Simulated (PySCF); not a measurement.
Compound: fac-Mo(dien)(CO)3, C7H13MoN3O3 (singlet state).
Bonds: Mo1–N2, Mo1–N5, Mo1–N8, Mo1–C22, Mo1–C24, Mo1–C26, N2–C3, C3–C4, C4–N5, N5–C6, C6–C7, C7–N8, C22–O23, C24–O25, C26–O27. Hydrogens: H9, H10 on N2; H11, H12 on C3; H13, H14 on C4; H15 on N5; H16, H17 on C6; H18, H19 on C7; H20, H21 on N8.

The closed-shell ground state was solved at several levels (PySCF, density fitting, gas phase). Isolated species at its PBE0-D3(BJ)/def2-SVP geometry, gas phase. Atoms past krypton carry effective core potentials; spin–orbit coupling is left out.

| level | basis functions | total energy (Eh) | HOMO (eV) | LUMO (eV) | gap (eV) | dipole (D) |
| --- | --- | --- | --- | --- | --- | --- |
| KT2/pcSseg-1 (def2-TZVP on Mo) | 326 | -743.8816 | -3.87 | -1.19 | 2.68 | 12.52 |
| CAM-B3LYP/def2-SVPD | 407 | -731.9982 | -5.87 | 0.03 | 5.90 | 13.09 |

**Question.** What might PBE0/pcSseg-1 (def2-TZVP on Mo) (326 basis functions) give for the same quantities?

**Answer.** Total energy -732.0095 Eh, HOMO -4.69 eV, LUMO -0.29 eV, gap 4.40 eV, dipole 12.97 D.

**Question.** Over all these levels, which gives the widest orbital gap and which the narrowest?

**Answer.** CAM-B3LYP/def2-SVPD (range-separated hybrid) has the widest, 5.90 eV, and KT2/pcSseg-1 (def2-TZVP on Mo) (GGA) the narrowest, 2.68 eV. Functional and basis both differ between the two, so the spread mixes both effects.

**Question.** How far do the dipole and the HOMO energy spread over the levels?

**Answer.** The dipole runs from 12.52 to 13.09 D (mean 12.86 D) and the HOMO from -5.87 to -3.87 eV.

Wall-clock times with 27 atoms in the input: PBE0/pcSseg-1 Mo:def2-TZVP NMR shielding, 93 s; KT2/pcSseg-1 Mo:def2-TZVP NMR shielding, 94 s; TDDFT CAM-B3LYP/def2-SVPD, 3.4 min. They ran on 2 threads of Intel Xeon 6975P-C. The times give a sense of scale, and aren't a controlled comparison. The hosts were shared with other jobs.
